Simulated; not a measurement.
Harmonic frequencies (cm⁻¹) at PBE0-D4/def2-TZVP from the program: 103, 120, 219, 328, 448, 467, 619, 681, 752, 829, 868, 914, 962, 1086, 1581, 2169, 2222, 2391, 2402, 3610, 3705.

Each molecule was computed in one conformer, which needn't be the lowest.

Which molecule is it?
A. `[SiH3]NP`
B. `N[SiH2]P`
C. `C1[O][AlH][SiH2]1`
D. `BOCO`

B.

Wall times of runs on species here: PBE0-D4/def2-TZVP vibrational analysis (4 runs), 77 s to 2 min each. They ran on 2 threads of various Arm Neoverse and Intel Xeon processors. Shared hosts; development build.
